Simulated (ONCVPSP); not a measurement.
# How hard is this Co ONCV potential?

* Element: Co
* Generator: ONCVPSP 4.0.1
* Type: optimised norm-conserving Vanderbilt (ONCV)
* Functional: PBE
* Relativity: scalar-relativistic
* Frozen core: [Ar]
* Valence charge: 9
* Reference configuration: 3d8 4s1
* Partial waves: 4s: rc 2.45 bohr, ncon 5, nbas 8, qcut 2.7 1/bohr, 2 projectors, debl 3 Ha; p scattering state at 0.12 Ha: rc 1.90 bohr, ncon 4, nbas 8, qcut 4.9 1/bohr, 2 projectors, debl 1.5 Ha; 3d: rc 1.50 bohr, ncon 3, nbas 8, qcut 9.2 1/bohr, 2 projectors, debl 0.4 Ha
* Local potential: polynomial inside 1.30 bohr (lpopt 5, dvloc0 0 Ha)
* Core correction: Teter function, fcfact 2, rcfact 1.65

Question: For each optimised wave give the share of its norm inside rc, the residual kinetic energy above qcut (Ha) and the cutoffs (Ha) for errors of 10, 1, 0.1 and 0.01 mHa per electron.

Answer:

| wave | norm inside rc | residual KE | 10 mHa | 1 mHa | 0.1 mHa | 0.01 mHa |
| --- | --- | --- | --- | --- | --- | --- |
| 4s | 0.347 | 2.3e-03 | 2.4 | 5.2 | 21.1 | 26.2 |
| s projector 2 | 0.134 | 2.3e-01 | 10.5 | 27.4 | 33.8 | 38.1 |
| p projector 1 | 0.126 | 4.4e-04 | 1.2 | 9.7 | 45.9 | 58.7 |
| p projector 2 | 0.228 | 1.3e-02 | 12.9 | 60.7 | 75.8 | 99.3 |
| 3d | 0.758 | 4.6e-05 | 30.9 | 36.2 | 40.5 | 139.8 |
| d projector 2 | 0.050 | 5.8e-06 | 24.6 | 31.9 | 37.1 | 41.8 |

The occupied waves need 36 Ha and 41 Ha for 1 and 0.1 mHa. Note: ghosts flagged at negative energy: p at -39.5 eV; GHOST(+) flagged for s at 54.1 eV. A true bound ghost makes a file unfit for plane-wave use.

Cost: the ONCVPSP run behind this needed 4.3 s on one thread (processor not recorded).
